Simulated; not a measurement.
W(NtBu)2F2 (C₈H₁₈F₂N₂W), relaxed as a singlet with RKS PBE-D4/def2-SVP, starting from the GFN2-xTB geometry. Force threshold 0.03 eV/Å.

In the def2 sets W takes a core potential; there is no spin–orbit coupling.

Start:

```xyz
31

W    -0.5383   -1.4094    1.4617
N     0.7681   -0.1998    1.5142
C     1.7956    0.7552    1.2686
C     1.1917    2.0067    0.6035
C     2.8281    0.1018    0.3294
C     2.4761    1.1579    2.5895
H     0.3773    2.3823    1.2214
H     1.9446    2.7828    0.4936
H     0.7955    1.7510   -0.3760
H     3.5746    0.8248    0.0113
H     3.3208   -0.7199    0.8452
H     2.3114   -0.3041   -0.5410
H     1.7474    1.6205    3.2512
H     2.8786    0.2754    3.0811
H     3.2851    1.8599    2.4041
N    -1.4623   -1.4327   -0.0700
C    -1.8472   -0.8185   -1.2944
C    -0.5999   -0.7170   -2.1920
C    -2.3533    0.5948   -0.9280
C    -2.9516   -1.6064   -2.0164
H    -0.2477   -1.7173   -2.4361
H    -0.8174   -0.1798   -3.1115
H     0.1814   -0.2026   -1.6313
H    -2.4102    1.2356   -1.8040
H    -3.3390    0.5243   -0.4729
H    -1.6584    1.0158   -0.1880
H    -2.5882   -2.5967   -2.2794
H    -3.8134   -1.7178   -1.3634
H    -3.2569   -1.0885   -2.9219
F    -1.7952   -1.0070    2.8696
F     0.2028   -3.1712    1.6817
```

| step | energy (eV) | largest force component (eV/Å) | SCF passes |
| --- | --- | --- | --- |
| 1 | -18803.3220 | 1.351 | 27 |
| 2 | -18803.6433 | 0.738 | 30 |
| 3 | -18803.6859 | 0.304 | 23 |
| 4 | -18803.6999 | 0.131 | 24 |
| 5 | -18803.7125 | 0.115 | 29 |
| 6 | -18803.7157 | 0.042 | 24 |
| 7 | -18803.7163 | 0.024 | 24 |

Force components are those of the run's own axes.

End:

Cartesian coordinates in Å:
```
W -0.545 -1.456 1.519
N 0.822 -0.347 1.597
C 1.799 0.673 1.291
C 1.106 1.891 0.648
C 2.850 0.081 0.330
C 2.466 1.091 2.619
H 0.312 2.284 1.313
H 1.839 2.702 0.459
H 0.643 1.614 -0.319
H 3.634 0.831 0.099
H 3.336 -0.805 0.783
H 2.376 -0.234 -0.621
H 1.713 1.503 3.320
H 2.946 0.217 3.102
H 3.240 1.864 2.439
N -1.435 -1.207 0.017
C -1.813 -0.686 -1.280
C -0.576 -0.641 -2.199
C -2.409 0.725 -1.100
C -2.874 -1.638 -1.871
H -0.127 -1.649 -2.297
H -0.854 -0.281 -3.211
H 0.194 0.042 -1.788
H -2.737 1.137 -2.075
H -3.284 0.693 -0.421
H -1.660 1.413 -0.663
H -2.459 -2.659 -1.986
H -3.756 -1.697 -1.202
H -3.209 -1.279 -2.866
F -1.719 -0.972 2.933
F 0.183 -3.209 1.430
```

By distances, no bond broke or formed. The bond that changes most is W1–F30, from 1.93 to 1.90 Å (atoms count from 1).

No frequencies were taken in this run, so the end may be a saddle point.

It took 49 s on 4 threads of Arm Neoverse V1 on a shared host.
